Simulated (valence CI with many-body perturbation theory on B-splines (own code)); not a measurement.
# Energy levels of Ra⁴⁷⁺

Calculated by configuration interaction combined with many-body perturbation theory (CI+MBPT): five valence electrons over a frozen Dirac-Fock core [Kr], a basis of 7 s, 7 p, 8 d, 6 f, 4 g, 1 h functions for each j, with the one-electron correlation potential Σ1, the two-electron term Σ2, the three-electron term Σ3, Breit, model QED; selected CI, second order for the rest, scaled by the run's own slope (own B-spline code, finite nucleus).

No measured spectrum was set against this ion. As an estimate, large intervals hold to a few tenths of a per cent, small ones and those within an open d or f shell to about a per cent. Excitations out of the core, of the other parity, are not computed and may begin above about 170 eV (a cautious bound); beyond it only levels of the ground parity were kept, without lifetimes.

Levels 1 to 37 of 37, with energies above the lowest level, (4d3/2^4 4d5/2) J=5/2. "Leading %" is the weight of the configuration and term that name the level; weights of strongly mixed levels are sums over their largest components and can fall short. In the jj column 3d3/2^4 stands for four electrons in 3d with j = 3/2.

```csv
No.,Configuration,Term,J,E (cm⁻¹),Leading %,Leading jj,Second component
1,4d5,2D,5/2,0,26,4d3/2^4 4d5/2 (98 %),24 % 4d5 4P
2,4d5,6S,5/2,311050,33,4d3/2^3 4d5/2^2 (96 %),22 % 4d5 2F
3,4d5,4G,7/2,357460,31,4d3/2^3 4d5/2^2 (99 %),25 % 4d5 2F
4,4d5,4D,3/2,363970,38,4d3/2^3 4d5/2^2 (99 %),27 % 4d5 4P
5,4d5,2H,11/2,367310,45,4d3/2^3 4d5/2^2 (99 %),30 % 4d5 4G
6,4d5,2G,9/2,386250,34,4d3/2^3 4d5/2^2 (98 %),24 % 4d5 4G
7,4d5,2D,5/2,400510,37,4d3/2^3 4d5/2^2 (97 %),23 % 4d5 4D
8,4d5,4P,1/2,415650,37,4d3/2^3 4d5/2^2 (95 %),34 % 4d5 2S
9,4d5,2F,7/2,416930,40,4d3/2^3 4d5/2^2 (99 %),36 % 4d5 2G
10,4d5,2D,3/2,487530,64,4d3/2^3 4d5/2^2 (95 %),18 % 4d5 4F
11,4d5,6S,5/2,663690,37,4d3/2^2 4d5/2^3 (96 %),26 % 4d5 2D
12,4d5,4D,7/2,699790,52,4d3/2^2 4d5/2^3 (99 %),42 % 4d5 4G
13,4d5,4G,11/2,705750,50,4d3/2^2 4d5/2^3 (99 %),49 % 4d5 2I
14,4d5,4G,9/2,711610,64,4d3/2^2 4d5/2^3 (98 %),34 % 4d5 2G
15,4d5,4D,1/2,726660,78,4d3/2^2 4d5/2^3 (98 %),18 % 4d5 2S
16,4d5,2I,13/2,729700,100,4d3/2^2 4d5/2^3 (100 %),
17,4d5,4P,3/2,735150,53,4d3/2^2 4d5/2^3 (98 %),35 % 4d5 4F
18,4d5,2F,5/2,738410,42,4d3/2^2 4d5/2^3 (98 %),33 % 4d5 4D
19,4d5,2H,9/2,763050,52,4d3/2^2 4d5/2^3 (100 %),47 % 4d5 4F
20,4d5,2G,7/2,770970,61,4d3/2^2 4d5/2^3 (99 %),35 % 4d5 2F
21,4d5,4F,5/2,776550,65,4d3/2^2 4d5/2^3 (99 %),26 % 4d5 2D
22,4d5,2D,3/2,777500,82,4d3/2^2 4d5/2^3 (95 %),16 % 4d5 4D
23,4d5,4P,1/2,801930,48,4d3/2^2 4d5/2^3 (92 %),42 % 4d5 2P
24,4d5,2G,7/2,805560,48,4d3/2^2 4d5/2^3 (98 %),32 % 4d5 2F
25,4d5,2G,9/2,839020,80,4d3/2^2 4d5/2^3 (98 %),10 % 4d5 2H
26,4d5,2P,3/2,893280,74,4d3/2^2 4d5/2^3 (98 %),23 % 4d5 2D
27,4d5,2D,5/2,911800,81,4d3/2^2 4d5/2^3 (97 %),9 % 4d5 2F
28,4d5,4P,5/2,1060400,34,4d3/2 4d5/2^4 (97 %),26 % 4d5 2F
29,4d5,2F,7/2,1098200,28,4d3/2 4d5/2^4 (99 %),27 % 4d5 4F
30,4d5,4D,3/2,1108100,32,4d3/2 4d5/2^4 (99 %),28 % 4d5 2D
31,4d5,2H,11/2,1108700,54,4d3/2 4d5/2^4 (99 %),27 % 4d5 2I
32,4d5,2G,9/2,1132400,50,4d3/2 4d5/2^4 (98 %),20 % 4d5 4F
33,4d5,2D,5/2,1149500,57,4d3/2 4d5/2^4 (97 %),23 % 4d5 2F
34,4d5,2G,7/2,1162500,49,4d3/2 4d5/2^4 (98 %),36 % 4d5 2F
35,4d5,2P,1/2,1185500,43,4d3/2 4d5/2^4 (95 %),38 % 4d5 2S
36,4d5,2D,3/2,1251900,74,4d3/2 4d5/2^4 (97 %),16 % 4d5 2P
37,4d5,2D,5/2,1489900,36,4d5/2^5 (98 %),24 % 4d5 2F
```

The ionisation energy to 4d4 3P_0 of the next ion comes out as 2545.5 eV (NIST: 2544 ± 4 eV (theoretical)). All 37 levels together are meant to be complete up to 1374800 cm⁻¹.

The calculation behind this took 7.8 min of wall time on one thread of Intel Xeon at 2.3 GHz. The host was shared with other jobs.
